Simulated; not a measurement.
Total energies of C₃ClGeN₃ (`N#[C][Ge]([Cl])([C]#N)[C]#N`).

```xyz
8

N    -2.206    0.051    1.952
C    -1.299   -0.070    1.255
Ge    0.204   -0.284    0.113
Cl    1.372   -1.909    0.760
C     1.236    1.311    0.146
N     1.869    2.271    0.169
C    -0.406   -0.588   -1.660
N    -0.770   -0.782   -2.734
```

The species carries charge 0 and has multiplicity 1. Correlated methods include outer-core shells of Ge, which these sets cover unevenly. Scalar relativity is left out up to krypton. The geometry is a stationary point of PBE0-D4/def2-TZVP. Basis def2-TZVPP.

RPA on PBE orbitals: Hartree–Fock energy of these orbitals -2811.86438 Eh, correlation -2.15496 Eh (frozen core).

```csv
functional,energy without D4 (Eh),D4 term (kJ/mol)
revPBE,-2815.56664,-68.5
r2SCAN,-2815.68787,-7.0
B97M-V,-2815.35635,–
PBE0,-2815.13702,-23.4
B3LYP,-2815.93930,-43.5
HSE06 (plane-wave form),-2815.11657,-22.1
CAM-B3LYP,-2815.88701,-24.3
ωB97X-V,-2815.54075,–
ωB97M-V,-2815.69105,–
B2PLYP,-2815.19480,–
```

(1) Give the same for LDA (SPW92), PBE, BLYP, r2SCANh, r2SCAN0, BHLYP, LC-ωPBE, PBE-QIDH. (An estimate is asked.)

B3LYP takes the VWN-RPA correlation (the form of Gaussian; ORCA's B3LYP/G). HSE06 is the plane-wave form, built on full-range PBE exchange. The double hybrids freeze the cores in their second-order part.

## Answers

(1) Computed: 
```csv
functional,energy without D4 (Eh),D4 term (kJ/mol)
LDA (SPW92),-2808.87795,–
PBE,-2815.05579,-26.9
BLYP,-2815.88747,-56.8
r2SCANh,-2815.65798,-7.6
r2SCAN0,-2815.61531,-8.4
BHLYP,-2815.70131,-36.5
LC-ωPBE,-2815.26077,–
PBE-QIDH,-2814.68908,–
```

LC-ωPBE has ω = 0.4 bohr⁻¹.

Wall-clock times of runs on this molecule (8 atoms): LC-wPBE/def2-TZVPP single point, 3.9 s; PBE0-D4/def2-TZVPP single point, 5.5 s; B97M-V/def2-TZVPP single point, 11 s; wB97M-V/def2-TZVPP single point, 19 s; PBE0-D4/def2-TZVP relaxation, 47 s; PBE0-D4/def2-TZVP vibrational analysis, 3.9 min. They ran on 4 threads of Arm Neoverse V2. The hosts were shared with other jobs. The program was a development build.
